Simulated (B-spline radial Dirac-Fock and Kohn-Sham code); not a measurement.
# How the binding energies of Ra³⁶⁺ add up

System: Ra³⁶⁺, [Kr] 4d10 4f6; nuclear rms radius 5.7211 fm (A = 226).

The run's input, task.json:

```json
{"items": [{
  "Z": 88,
  "q": 36,
  "cfg": [[1, 0, 2], [2, 0, 2], [2, 1, 6], [3, 0, 2], [3, 1, 6], [3, 2, 10], [4, 0, 2], [4, 1, 6], [4, 2, 10], [4, 3, 6]],
  "A": 226,
  "rrms": 5.7211,
  "do": ["binding"]
}]}
```

Command: `python xray_run.py task.json out`

These are calculated numbers from an atomic code on a B-spline grid; the model is Dirac-Fock energy differences between relaxed states, corrected for Breit and QED terms. No correlation. Energies are counted from the vacuum level.

All terms are in eV, carry their sign (relaxation lowers the binding energy) and add up to the binding energy; ⟨r⟩ is the mean radius of the orbital in the initial state.

| subshell | −ε (Koopmans) | relaxation | Gaunt | retardation | QED | binding energy | ⟨r⟩ (bohr) |
| --- | --- | --- | --- | --- | --- | --- | --- |
| K (1s) | 105999.5 | -77.73 | -455.02 | 43.54 | -218.80 | 105291.5 | 0.015 |
| L1 (2s) | 20737.6 | -38.07 | -54.76 | 4.22 | -35.20 | 20613.8 | 0.060 |
| L2 (2p1/2) | 19988.9 | -43.44 | -92.43 | 9.23 | -2.07 | 19860.2 | 0.049 |
| L3 (2p3/2) | 16909.1 | -38.31 | -60.25 | 13.92 | -4.39 | 16820.0 | 0.059 |
| M1 (3s) | 6214.8 | -14.44 | -11.20 | 0.87 | -8.37 | 6181.7 | 0.156 |
| M2 (3p1/2) | 5878.1 | -15.68 | -18.68 | 1.59 | -0.75 | 5844.6 | 0.147 |
| M3 (3p3/2) | 5163.2 | -13.47 | -11.94 | 2.86 | -1.19 | 5139.4 | 0.164 |
| M4 (3d3/2) | 4628.6 | -16.32 | -8.57 | 0.82 | 0.57 | 4605.1 | 0.142 |
| M5 (3d5/2) | 4481.6 | -15.53 | -6.15 | 0.90 | 0.19 | 4461.0 | 0.147 |
| N1 (4s) | 2463.4 | -2.84 | -3.18 | 0.29 | -2.40 | 2455.3 | 0.332 |
| N2 (4p1/2) | 2311.5 | -2.98 | -5.12 | 0.47 | -0.20 | 2303.7 | 0.329 |
| N3 (4p3/2) | 2107.8 | -2.37 | -3.20 | 0.83 | -0.34 | 2102.7 | 0.358 |
| N4 (4d3/2) | 1862.6 | -2.63 | -2.08 | 0.23 | 0.15 | 1858.3 | 0.350 |
| N5 (4d5/2) | 1822.6 | -2.41 | -1.43 | 0.26 | 0.04 | 1819.1 | 0.359 |
| N6,7 (4f) | 1522.5 | -2.91 | -0.29 | 0.05 | 0.11 | 1519.5 | 0.338 |

For the deepest level, K (1s), the Breit terms make up -0.391 % of the binding energy, QED -0.208 % and orbital relaxation -0.074 %.

Going to the tabulated ground configuration of the next ion removes an electron from N6,7 (4f), computed at 1519.5 eV. NIST lists 1530 ± 80 eV as the ionisation energy of this species (theoretical), +10.50 eV from the computed value, within the stated uncertainty.
